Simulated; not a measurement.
Reaction (formal exchange of groups at a C–C bond): `NCC=C=O` + `Cl[SiH2]I` → `NC[SiH](Cl)I` + `C=C=O`

Calculated with an electronic-structure code (gas phase, PBE0-D4/def2-TZVP geometries, no zero-point term in ΔE). CBS: MP2 limit from def2 TZ/QZ plus the TZ coupled-cluster correction, frozen cores. This one scheme is used for every species. DFT in def2-TZVPP. HSE06 is defined as in plane-wave codes. def2 core potentials past Kr. For I outer-core shells are correlated without core-valence functions, which leaves a few kJ/mol of doubt a bond. One conformer a species, not always the lowest.

`NCC=C=O`:

```xyz
10

N     0.305   -1.460   -0.259
C     0.333   -0.231    0.524
C    -0.082    0.961   -0.291
C    -1.310    1.415   -0.287
O    -2.392    1.823   -0.259
H     0.670   -2.233    0.287
H     0.894   -1.368   -1.078
H    -0.352   -0.355    1.367
H     1.319   -0.004    0.956
H     0.615    1.453   -0.960
```

`Cl[SiH2]I`:

Cartesian coordinates in Å:
```
Cl -1.872 0.209 0.680
Si -0.023 -0.148 -0.115
I 1.604 1.438 0.737
H -0.107 0.009 -1.581
H 0.399 -1.508 0.278
```

`NC[SiH](Cl)I`:

Z-matrix (Å, degrees):
```
C
Si 1 1.873
N 1 1.454 2 108.8
H 1 1.101 2 109.1 3 -127.2
H 1 1.094 2 106.7 3 118.0
I 2 2.429 1 110.7 3 -68.7
Cl 2 2.054 1 109.0 3 170.3
H 2 1.481 1 111.8 3 51.3
H 3 1.011 1 111.5 2 -73.1
H 3 1.011 1 111.6 2 166.4
```

`C=C=O`:

```xyz
5

C    -0.134    0.311    0.423
C     0.189   -0.439   -0.598
O     0.475   -1.103   -1.500
H    -0.907   -0.019    1.100
H     0.377    1.250    0.575
```

```tsv
level	ΔE (kJ/mol)
revPBE-D4	-40.6
HSE06-D4	-40.6
HF/def2-TZVPP	-30.2
SCS-MP2/def2-QZVPP	-37.1
```

Problem. What does CCSD(T)/CBS give? (An estimate is asked.)

Solution. Computed: -39.5 kJ/mol. The listed levels differ from it by -1.1, -1.1, 9.3, 2.4 kJ/mol.

Largest T1 diagnostic among the species: 0.016.

The D4 term adds −7.5 kJ/mol with B3LYP and −4.2 kJ/mol with PBE0; it sums over pairs of atoms, weighted by their polarisabilities, and B3LYP, whose exchange is more repulsive, gets the larger term. In def2-TZVPP, CCSD(T) changes the Hartree–Fock value by −7.6 kJ/mol (the triples alone add −0.8 kJ/mol) and MP2 changes it by −10.4 kJ/mol. At CCSD(T), def2-SVP lies +12.0 kJ/mol from the extrapolated value and def2-TZVPP +1.7 kJ/mol.

B3LYP here is the variant with VWN-RPA as its local correlation; programs differ in this.

CCSD(T)/CBS has its own doubt, a few kJ/mol and more with outer-core shells, so smaller differences from it don't rank the levels.

Wall-clock times of runs on species here (5 to 10 atoms): HSE06-D4/def2-TZVPP single point (2 runs), 0.95 to 1.6 s each on 2 threads; PBE-D4/def2-TZVPP single point (4 runs), 0.85 to 3.3 s each on 2 to 4 threads; CCSD(T)/def2-SVP single point (4 runs), 0.45 to 8 s each on 2 to 4 threads; MP2/def2-QZVPP single point (3 runs), 6 to 33 s each on 2 to 4 threads; CCSD(T)/def2-QZVPP single point, 61 s on 2 threads; CCSD(T)/def2-TZVPP single point (4 runs), 6 s to 4.9 min each on 2 to 4 threads. The processor was Arm Neoverse V2 (where recorded). Some hosts were shared, so the times are rough. The program was a development build.
